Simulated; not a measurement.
Consider the substitution at a C–O bond: `C=CC(=O)OCCCC` + HBr → `CCCCBr` + `C=CC(=O)O`.

Gas-phase electronic energies from the program, PBE0-D4/def2-TZVP geometries. CCSD(T)/CBS adds triple-zeta CCSD(T) − MP2 to the extrapolated MP2 energy (def2 sets, frozen cores). DFT in def2-TZVPP. For Br outer-core shells are correlated without core-valence functions, which leaves a few kJ/mol of doubt a bond. Scalar relativity is left out up to krypton. Each species was taken in one conformer, which may not be the lowest.

`C=CC(=O)OCCCC`:

Cartesian coordinates in Å:
```
C 2.332 -2.410 2.195
C 1.672 -1.293 1.923
C 1.554 -0.809 0.530
O 2.026 -1.349 -0.438
O 0.845 0.327 0.487
C 0.634 0.900 -0.809
C -0.550 0.275 -1.517
C -1.860 0.339 -0.742
C -2.340 1.750 -0.447
H 2.429 -2.778 3.209
H 2.792 -2.978 1.395
H 1.198 -0.695 2.692
H 0.474 1.961 -0.616
H 1.542 0.778 -1.402
H -0.661 0.795 -2.476
H -0.304 -0.763 -1.753
H -2.624 -0.192 -1.318
H -1.751 -0.215 0.196
H -2.436 2.336 -1.366
H -1.655 2.283 0.216
H -3.317 1.738 0.040
```

HBr:

Z-matrix (Å, degrees):
```
Br
H 1 1.420
```

`CCCCBr`:

```xyz
14

C     1.841    0.435   -0.532
C     0.559    0.446    0.281
C    -0.484   -0.513   -0.265
C    -1.768   -0.563    0.526
Br   -2.761    1.117    0.450
H     2.294   -0.560   -0.548
H     1.651    0.728   -1.569
H     2.578    1.129   -0.123
H     0.141    1.457    0.303
H     0.778    0.183    1.323
H    -0.709   -0.270   -1.309
H    -0.074   -1.532   -0.266
H    -1.591   -0.743    1.586
H    -2.456   -1.313    0.144
```

`C=CC(=O)O`:

```xyz
9

C    -0.995    0.576    0.897
C     0.163   -0.056    0.759
C     0.750   -0.428   -0.541
O     1.801   -1.002   -0.659
O     0.001   -0.067   -1.598
H    -1.382    0.826    1.878
H    -1.587    0.860    0.035
H     0.767   -0.347    1.610
H     0.483   -0.361   -2.382
```

Task: Is it downhill or uphill in electronic energy at CCSD(T)/CBS, and by how much? (Estimate.)

Result: The calculation gave: Downhill: ΔE = -25.0 kJ/mol.

Task: What do these levels give: PBE0-D4, PBE, BLYP, r2SCAN, CCSD/def2-SVP, HF/def2-TZVPP, CCSD/def2-TZVPP, CCSD(T)/def2-TZVPP, MP2/def2-QZVPP, SCS-MP2/def2-QZVPP, MP2/CBS(def2), CCSD/CBS(def2)? (An estimate is asked.)

Result: the program gave: PBE0-D4 -24.6, PBE -29.2, BLYP -28.5, r2SCAN -24.1, CCSD/def2-SVP -1.5, HF/def2-TZVPP -24.7, CCSD/def2-TZVPP -21.8, CCSD(T)/def2-TZVPP -20.9, MP2/def2-QZVPP -29.4, SCS-MP2/def2-QZVPP -28.0, MP2/CBS(def2) -31.3, CCSD/CBS(def2) -25.9 kJ/mol.

Largest T1 diagnostic among the species: 0.015.

At CCSD(T), def2-SVP lies +24.9 kJ/mol from the extrapolated value and def2-TZVPP +4.1 kJ/mol. The D4 term adds +5.7 kJ/mol with B3LYP and +4.0 kJ/mol with PBE0; it sums over pairs of atoms, weighted by their polarisabilities, and B3LYP, whose exchange is more repulsive, gets the larger term.

B3LYP here is the variant with VWN-RPA as its local correlation; programs differ in this.

Wall times of runs on species here (2 to 21 atoms): CCSD(T)/def2-SVP single point (4 runs), 0.45 to 4.6 s each on 2 to 5 threads, plus one NVIDIA H100 GPU for 2 of the runs; PBE0-D4/def2-TZVPP single point (4 runs), 0.5 to 4.8 s each on 2 to 5 threads, plus one NVIDIA H100 GPU for 2 of the runs; CCSD(T)/def2-QZVPP single point, 6.5 s on 2 threads; PBE0-D4/def2-TZVP relaxation (4 runs), 2.5 to 37 s each on 2 to 5 threads, plus one NVIDIA H100 GPU for 2 of the runs; CCSD(T)/def2-TZVPP single point (4 runs), 0.89 to 26 s each on 2 to 5 threads, plus one NVIDIA H100 GPU for 2 of the runs; PBE0-D4/def2-TZVP vibrational analysis (3 runs), 3.5 s to 2.3 min each on 2 to 4 threads, plus one NVIDIA H100 GPU for one of the runs. They ran on AMD EPYC 7R13 or AMD EPYC 9R45. The hosts and some GPUs were shared, so the times are rough. The program was a development build.
